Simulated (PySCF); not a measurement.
Molecule: 2-chloro-1-fluorobenzene (Fc1ccccc1Cl, C6H4ClF).

Geometry (Å), atoms numbered from 1 in this order:
```xyz
12

F     0.9127   -2.3468    0.1188
C     0.2997   -1.1778    0.0040
C    -1.0868   -1.1298   -0.0553
C    -1.7287    0.1009   -0.1734
C    -0.9816    1.2763   -0.2322
C     0.4090    1.2243   -0.1733
C     1.0561   -0.0044   -0.0549
Cl    2.7752   -0.1021    0.0214
H    -1.6429   -2.0682   -0.0071
H    -2.8192    0.1383   -0.2195
H    -1.4811    2.2430   -0.3240
H     1.0120    2.1330   -0.2173
```

Spin–spin couplings on one PBE0-D3(BJ)/def2-SVP geometry, PySCF, gas phase, non-relativistic, equivalent pairs averaged (spin–dipole term only in couplings to heteroatoms); isotopes 13C, 19F; functional B3LYP.

Reference values (Hz): 1J(C2,F1) = 248.7 (measured; liquid or solution; F. J. Weigert, PhD thesis, Caltech 1968 (Carbon-13 magnetic resonance spectroscopy)); 2J(C7,F1) = 17.5 (measured; liquid or solution; F. J. Weigert, PhD thesis, Caltech 1968 (Carbon-13 magnetic resonance spectroscopy)); 3J(C4,F1) = 7.2 (measured; liquid or solution; F. J. Weigert, PhD thesis, Caltech 1968 (Carbon-13 magnetic resonance spectroscopy)); 2J(C3,F1) = 20.8 (measured; liquid or solution; F. J. Weigert, PhD thesis, Caltech 1968 (Carbon-13 magnetic resonance spectroscopy)).

**Question.** How do the couplings (Hz) change with the basis set? Times are CPU seconds on shared hosts with different chips, so compare them loosely. Far from the basis limit: pcJ-0, 6-31G*, def2-TZVP, cc-pVTZ.

**Answer.** 
```
basis set  functions  1J(C2,F1)  2J(C7,F1)  3J(C4,F1)  2J(C3,F1)  mean abs. error  core-s
    pcJ-0        120     -399.4       -7.7       -3.0       -6.9             44.7      16
   6-31G*        124     -188.1       17.1        1.9       17.8             17.3      28
    pcJ-1        260     -316.5       16.1        4.0       18.9             18.6      47
def2-TZVP        278     -346.3       15.8        4.5       18.9             26.0      64
  cc-pVTZ        300     -318.9        6.3        4.1       11.2             23.5      71
```

Errors compare magnitudes, without vibrational corrections, and the largest couplings weigh most in the mean. Closest: 6-31G*; furthest: pcJ-0.

The Fermi-contact term samples the wavefunction at the nucleus, which is why sets with added tight s functions (names with J) are made for couplings. Agreement of an ordinary basis with the reference is then largely a cancellation of errors.
